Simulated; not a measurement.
Problem. Rf2+, 102 electrons, occupied as [Xe] 4f14 5d10 5f14 6s1.75 6p6 7s2 6f0.25 (fractional occupations, a model configuration). All-electron calculation, scalar-relativistic Kohn-Sham, PBE, spin-polarised, spherical densities, point nucleus; open shells are filled with parallel spins first (spin-orbit coupling, left out, can overturn this in heavy ions). Program: a radial shooting solver on a logarithmic mesh with Libxc functionals. Some entries of the table are withheld. Estimate them.

orbital  occ.  eigenvalue (eV)  <1/r> (bohr^-1)
1s up       1        -158338.7            158.3
1s down     1        -158338.7            158.3
2s up       1        -31131.97            37.30
2s down     1        -31131.96            37.30
2p up       3        -24430.19            28.35
2p down     3        -24430.18            28.35
3s up       1        -8171.550            13.49
3s down     1        -8171.535            13.49
3p up       3        -6363.821            11.04
3p down     3        -6363.807            11.04
3d up       5        -5110.059            10.07
3d down     5        -5110.044            10.07
4s up       1        -2242.807            5.905
4s down     1        -2242.784            5.905
4p up       3        -1656.921            4.963
4p down     3        -1656.895            4.963
4d up       5        -1179.008            4.466
4d down     5        -1178.980            4.466
4f up       7        -708.3857            4.123
4f down     7        -708.3587            4.123
5s up       1        -547.7868            2.754
5s down     1        -547.7462            2.754
5p up       3        -358.0035            2.302
5p down     3        -357.9588            2.302
5d up       5        -191.0958            1.942
5d down     5        -191.0213            1.942
6s up       1         -99.1865            1.181
6s down  0.75         -98.9782            1.181
6p up       3         -54.1982           0.9041
6p down     3         -54.0312           0.9032
5f up       7         -39.0049              (1)
5f down     7         -38.8699              (2)
7s up       1         -21.5459           0.4535
7s down     1         -21.4395           0.4547
6d up       0         -19.8267           0.5808
6d down     0         -19.7259           0.5808
7p up       0         -13.5864           0.3385
7p down     0         -13.4054           0.3411
6f up    0.25          -5.5443           0.2059

Solution. 
(1) 5f up <1/r> (bohr^-1): 1.415
(2) 5f down <1/r> (bohr^-1): 1.415

Time and hardware: the run behind this took 0.38 s of wall time on one thread (processor not recorded).
